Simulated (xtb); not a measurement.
Level of theory: xtb 6.7.1 with GFN2-xTB.

```
xtb start.xyz --ohess tight --gfn 2 --chrg 0 --uhf 0 --iterations 400

# start.xyz
2

Br     0.762739     0.000000     0.000000
H     -0.762739     0.000000     0.000000
```

Output:

```
[...]
 * total energy  :    -4.5843921 Eh     change       -0.2664535E-14 Eh
   gradient norm :     0.0457179 Eh/α   predicted     0.0000000E+00 (-100.00%)
.............................. CYCLE    2 ..............................
 * total energy  :    -4.5883148 Eh     change       -0.3922766E-02 Eh
   gradient norm :     0.0168719 Eh/α   predicted    -0.2774436E-02 ( -29.27%)
.............................. CYCLE    3 ..............................
 * total energy  :    -4.5885954 Eh     change       -0.2805310E-03 Eh
   gradient norm :     0.0105173 Eh/α   predicted    -0.5904046E-03 ( 110.46%)
.............................. CYCLE    4 ..............................
 * total energy  :    -4.5887159 Eh     change       -0.1205172E-03 Eh
   gradient norm :     0.0012169 Eh/α   predicted    -0.1406417E-03 (  16.70%)
.............................. CYCLE    5 ..............................
 * total energy  :    -4.5887174 Eh     change       -0.1504881E-05 Eh
   gradient norm :     0.0004993 Eh/α   predicted    -0.1686466E-05 (  12.07%)
.............................. CYCLE    6 ..............................
 * total energy  :    -4.5887177 Eh     change       -0.2993190E-06 Eh
   gradient norm :     0.0000039 Eh/α   predicted    -0.2013011E-06 ( -32.75%)
   *** GEOMETRY OPTIMIZATION CONVERGED AFTER 6 ITERATIONS ***
  Final Singlepoint                |
           -------------------------------------------------

          ...................................................
          :                      SETUP                      :
          :.................................................:
          :  # basis functions                  11          :
          :  # atomic orbitals                  10          :
          :  # shells                            4          :
          :  # electrons                         8          :
          :  max. iterations                   400          :
          :  Hamiltonian                  GFN2-xTB          :
          :  restarted?                      false          :
          :  GBSA solvation                  false          :
          :  PC potential                    false          :
          :  electronic temp.          300.0000000     K    :
          :  accuracy                    1.0000000          :
          :  -> integral cutoff          0.2500000E+02      :
          :  -> integral neglect         0.1000000E-07      :
          :  -> SCF convergence          0.1000000E-05 Eh   :
          :  -> wf. convergence          0.1000000E-03 e    :
          :  Broyden damping             0.4000000          :
          :  net charge                          0          :
          :  unpaired electrons                  0          :
          ...................................................

 iter      E             dE          RMSdq      gap      omega  full diag
   1     -4.5979615 -0.459796E+01  0.393E-06    7.07       0.0  T
   2     -4.5979615  0.177636E-14  0.241E-06    7.07   29280.7  T
   3     -4.5979615  0.888178E-15  0.632E-07    7.07  100000.0  T

   *** convergence criteria satisfied after 3 iterations ***

         #    Occupation            Energy/Eh            Energy/eV
      -------------------------------------------------------------
         1        2.0000           -0.8442772             -22.9740
         2        2.0000           -0.5198182             -14.1450
         3        2.0000           -0.4279257             -11.6445
         4        2.0000           -0.4279257             -11.6445 (HOMO)
         5                         -0.1680544              -4.5730 (LUMO)
         6                          0.0202434               0.5509
         7                          0.0202434               0.5509
         8                          0.0364948               0.9931
         9                          0.0364948               0.9931
        10                          0.7215841              19.6353
      -------------------------------------------------------------
                  HL-Gap            0.2598713 Eh            7.0715 eV
             Fermi-level           -0.2979900 Eh           -8.1087 eV


         :::::::::::::::::::::::::::::::::::::::::::::::::::::
         ::                     SUMMARY                     ::
         :::::::::::::::::::::::::::::::::::::::::::::::::::::
         :: total energy              -4.588717691662 Eh    ::
         :: gradient norm              0.000003895651 Eh/a0 ::
         :: HOMO-LUMO gap              7.071456657854 eV    ::
         ::.................................................::
         :: SCC energy                -4.597961532717 Eh    ::
         :: -> isotropic ES            0.009313385223 Eh    ::
         :: -> anisotropic ES          0.002039225337 Eh    ::
         :: -> anisotropic XC          0.001183966946 Eh    ::
         :: -> dispersion             -0.000131548698 Eh    ::
         :: repulsion energy           0.009243841055 Eh    ::
         :: add. restraining           0.000000000000 Eh    ::
         :: total charge              -0.000000000000 e     ::
         :::::::::::::::::::::::::::::::::::::::::::::::::::::

           -------------------------------------------------
          |                Numerical Hessian                |
           -------------------------------------------------
step length          :   0.00500
SCC accuracy         :   0.30000
Hessian scale factor :   1.00000
frozen atoms in %    :   0.00000    0
RMS gradient         :   0.00000

writing file <hessian>.

 vibrational frequencies (cm⁻¹)
eigval :        0.00     0.00     0.00     0.00     0.00  2346.38
           -------------------------------------------------
          |                Property Printout                |
           -------------------------------------------------

    * Orbital Energies and Occupations

         #    Occupation            Energy/Eh            Energy/eV
      -------------------------------------------------------------
         1        2.0000           -0.8442772             -22.9740
         2        2.0000           -0.5198182             -14.1450
         3        2.0000           -0.4279257             -11.6445
         4        2.0000           -0.4279257             -11.6445 (HOMO)
         5                         -0.1680544              -4.5730 (LUMO)
         6                          0.0202434               0.5509
         7                          0.0202434               0.5509
         8                          0.0364948               0.9931
         9                          0.0364948               0.9931
        10                          0.7215841              19.6353
      -------------------------------------------------------------
                  HL-Gap            0.2598712 Eh            7.0715 eV
             Fermi-level           -0.2979900 Eh           -8.1087 eV

     #   Z          covCN         q      C6AA      α(0)
     1  35 Br       0.872    -0.267   192.380    22.363
     2   1 H        0.872     0.267     0.817     1.416

 Mol. C6AA /au·bohr⁶  :        218.268293
 Mol. C8AA /au·bohr⁸  :      12866.986794
 Mol. α(0) /au        :         23.778691

Wiberg/Mayer (AO) data.
largest (>0.10) Wiberg bond orders for each atom

 ---------------------------------------------------------------------------
     #   Z sym  total        # sym  WBO       # sym  WBO       # sym  WBO
 ---------------------------------------------------------------------------
     1  35 Br   0.928 --     2 H    0.928
     2   1 H    0.928 --     1 Br   0.928
 ---------------------------------------------------------------------------

Topologies differ in total number of bonds
Writing topology from bond orders to xtbtopo.mol

molecular dipole:
                 x           y           z       tot (Debye)
 q only:       -0.708       0.000       0.000
   full:       -1.008       0.000       0.000       2.561
molecular quadrupole (traceless):
                xx          xy          yy          xz          yz          zz
 q only:       -0.000       0.000       0.000       0.000      -0.000       0.000
  q+dip:       -0.296       0.000       0.148       0.000      -0.000       0.148
   full:        0.472      -0.000      -0.236      -0.000       0.000      -0.236

           -------------------------------------------------
          |                Geometry Summary                 |
           -------------------------------------------------

      molecular mass/u    :       80.9114685
   center of mass at/Å    :        0.6833402      -0.0000036      -0.0000024
  moments of inertia/u·Å² :        0.6985740E-16   0.1955418E+01   0.1955418E+01
Molecule has the following symmetry elements: (Cinf) (sigma)
It seems to be the Cinfv point group
rotational constants/cm⁻¹ :        0.2413149E+18   0.8620988E+01   0.8620988E+01

 * 1 selected distances

     #   Z          #   Z                                           value/Å
     0   0          0   0                                         0.0000000 (max)

 * 0 distinct bonds (by element types)

   Z      Z             #   av. dist./Å        max./Å        min./Å

           -------------------------------------------------
          |               Frequency Printout                |
           -------------------------------------------------
 vibrational frequencies (cm⁻¹)
eigval :        0.00     0.00     0.00     0.00     0.00  2346.38
 reduced masses (amu)
   1: 78.92   2: 78.92   3: 78.92   4:  1.99   5:  1.99   6:  1.99
 IR intensities (km·mol⁻¹)
   1:  0.00   2:  0.00   3:  0.00   4:141.45   5:141.45   6:453.96
 Raman intensities (Ä⁴*amu⁻¹)
   1:  0.00   2:  0.00   3:  0.00   4:  0.00   5:  0.00   6:  0.00
 output can be read by thermo (or use thermo option).
 writing <g98.out> molden fake output.
 recommended (thermochemical) frequency scaling factor: 1.0
           -------------------------------------------------
          |             Thermodynamic Functions             |
           -------------------------------------------------

cin symmetry found (for desy threshold:  0.10E+00) used in thermo

          ...................................................
          :                      SETUP                      :
          :.................................................:
          :  # frequencies                           1      :
          :  # imaginary freq.                       0      :
          :  linear?                              true      :
          :  only rotor calc.                    false      :
          :  symmetry                              cin      :
          :  rotational number                       1      :
          :  scaling factor                  1.0000000      :
          :  rotor cutoff                   50.0000000 cm⁻¹ :
          :  imag. cutoff                  -20.0000000 cm⁻¹ :
          :.................................................:

    mode    ω/cm⁻¹     T·S(HO)/kcal·mol⁻¹    T·S(FR)/kcal·mol⁻¹   T·S(vib)
   ------------------------------------------------------------------------
   ------------------------------------------------------------------------

   temp. (K)  partition function   enthalpy   heat capacity  entropy
                                   cal/mol     cal/K/mol   cal/K/mol   J/K/mol
 298.15  VIB   1.00                    0.081      0.003      0.000
         ROT   24.0                  592.502      1.987      8.306
         INT   24.0                  592.583      1.990      8.306
         TR   0.704E+27             1481.254      4.968     39.069
         TOT                        2073.8366     6.9585    47.3752   198.2176

       T/K    H(0)-H(T)+PV         H(T)/Eh          T*S/Eh         G(T)/Eh
   ------------------------------------------------------------------------
    298.15    0.330487E-02    0.865032E-02    0.225095E-01   -0.138591E-01
   ------------------------------------------------------------------------

         :::::::::::::::::::::::::::::::::::::::::::::::::::::
         ::                  THERMODYNAMIC                  ::
         :::::::::::::::::::::::::::::::::::::::::::::::::::::
         :: total free energy          -4.602576835664 Eh   ::
         ::.................................................::
         :: total energy               -4.588717691662 Eh   ::
         :: zero point energy           0.005345449941 Eh   ::
         :: G(RRHO) w/o ZPVE           -0.019204593943 Eh   ::
         :: G(RRHO) contrib.           -0.013859144003 Eh   ::
         :::::::::::::::::::::::::::::::::::::::::::::::::::::

optimized geometry written to: xtbopt.xyz

           -------------------------------------------------
          | TOTAL ENERGY               -4.588717691662 Eh   |
          | TOTAL ENTHALPY             -4.580067372701 Eh   |
          | TOTAL FREE ENERGY          -4.602576835664 Eh   |
          | GRADIENT NORM               0.000003897116 Eh/α |
          | HOMO-LUMO GAP               7.071456625076 eV   |
           -------------------------------------------------

------------------------------------------------------------------------
```

Cost: about 0.020 core-seconds (a rough figure).
